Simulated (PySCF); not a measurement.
# Electron correlation in Fr⁵¹⁺ (francium, charge +51)

Starting occupation: [Kr]. Computed with PySCF 2.14 in an even-tempered Gaussian basis (18 s from 3.3 bohr⁻², ratio 2.6; 16 p from 4.3 bohr⁻², ratio 2.6; 11 d from 4.3 bohr⁻², ratio 2.6; 5 f from 4.4 bohr⁻², ratio 2.8), with X2C-1e with screened-nucleus spin-orbit coupling, Gaussian nucleus. Frozen: [Ar] 3d10; 8 electrons correlated; the 114 highest virtual spinors left out.

MP2 pair energies summed by pair of shells (mhartree):

```
       pair   energy  share (%)
4p3/2-4p3/2  -133.48       40.6
4p1/2-4p3/2  -107.96       32.9
4p3/2-4s1/2   -32.03        9.7
4p1/2-4p1/2   -27.49        8.4
4p1/2-4s1/2   -16.17        4.9
4s1/2-4s1/2   -11.51        3.5
```

Total MP2 correlation energy: -328.64 mhartree.

The virtual space was cut to 74 spinors, which keep -324.67 of the -328.64 mhartree of MP2 correlation.

```
  level  correlation energy (mhartree)
   CCSD                        -343.97
    (T)                          -1.76
CCSD(T)                        -345.73
```

Diagnostics: T1 = 0.00012, largest double amplitude 0.031.

Cost of the coupled-cluster step: 61 s of wall time on 1 thread of Neoverse-V2 (shared host), for 8 occupied and 74 virtual spinors.

At this charge the one-electron X2C treatment keeps the bare 1/r₁₂, with no two-electron picture change or Breit term. The effect here is smaller than on the frozen 1s shell.
